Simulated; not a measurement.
**Four-centre ligand exchange**

Start structure (CH₁₅NO₃Si₄, closed shell), relaxed at PBE0-D4/def2-TZVP:

Si1  (-0.190, -0.291, 0.520)
O2  (1.365, -0.575, 0.089)
Si3  (2.238, -1.883, -0.381)
O4  (-0.967, 0.467, -0.684)
Si5  (-1.345, 1.895, -1.392)
O6  (-0.898, -1.752, 0.698)
Si7  (-2.139, -2.612, 0.062)
C8  (-0.249, 0.654, 2.098)
H9  (2.064, 1.590, -0.294)
N10  (1.594, 2.487, -0.335)
H11  (2.514, -2.770, 0.778)
H12  (1.519, -2.655, -1.427)
H13  (3.522, -1.382, -0.932)
H14  (-0.381, 2.233, -2.468)
H15  (-2.680, 1.703, -2.020)
H16  (-1.444, 2.996, -0.404)
H17  (-3.415, -1.862, 0.193)
H18  (-2.236, -3.886, 0.815)
H19  (-1.893, -2.906, -1.373)
H20  (0.196, 1.642, 1.963)
H21  (-1.283, 0.788, 2.424)
H22  (0.291, 0.129, 2.888)
H23  (1.838, 2.920, -1.217)
H24  (1.979, 3.069, 0.399)
(Å)

The step: CH₁₂O₃Si₄ ([CH3][Si]([O][SiH3])([O][SiH3])[O][SiH3]) + NH₃ → CH₁₁NO₂Si₃ ([CH3][Si]([NH2])([O][SiH3])[O][SiH3]) + SiH₄O ([OH][SiH3]); bonds formed: Si1–N10, O2–H9; bonds broken: Si1–O2, H9–N10. Program: an electronic-structure code. Basis: def2-TZVPP and def2-QZVPP. Cores are frozen in the correlated methods. Extrapolation: Hartree–Fock as exp(−7.88 √X), correlation as X^−2.97. Energies below are by CCSD(T) at an estimated basis limit (MP2 extrapolated from triple and quadruple zeta, plus CCSD(T) − MP2 in triple zeta).

Question: What are the electronic barrier and the energy of the step, from the start structure to the end structure? (An estimate is asked for; the value comes from the calculation.)

Answer: The calculation gives: Barrier 38.21 kcal/mol; step energy 13.69 kcal/mol (uphill); reverse barrier, their difference, 24.51 kcal/mol. Barrier and step energy count from the start structure, the reverse barrier from the end structure.

The saddle point: One imaginary mode of 260i cm⁻¹.
```json
{"pair": "Si1–N10", "start (Å)": "3.41", "saddle (Å)": "1.89", "end (Å)": "1.74"}
{"pair": "O2–H9", "start (Å)": "2.31", "saddle (Å)": "1.58", "end (Å)": "0.98"}
{"pair": "Si1–O2", "start (Å)": "1.64", "saddle (Å)": "2.26", "end (Å)": "3.38"}
{"pair": "H9–N10", "start (Å)": "1.01", "saddle (Å)": "1.06", "end (Å)": "1.83"}
```

Zero-point energy (harmonic, PBE0-D4): ZPE is 103.75 kcal/mol at the start and 104.50 kcal/mol at the saddle, so the barrier goes from 38.21 to 38.96 kcal/mol.

T1 diagnostic: at most 0.013.

Labels in which every atom is bracketed show which atoms are joined, not bond orders.

For scale, one of the runs: CCSD(T)/def2-TZVPP, 533 basis functions, launched by `dft run in.yaml --threads 4 --pin off --events-out ev --progress --plain --max-ram 66560MiB --backend cuda --devices 0, --max-vram 37GiB`. The run took 3 min on 4 CPU threads of an AMD EPYC 7R13 and a share of one NVIDIA H100 (shared host), with 2.8 GiB of host memory at its peak.
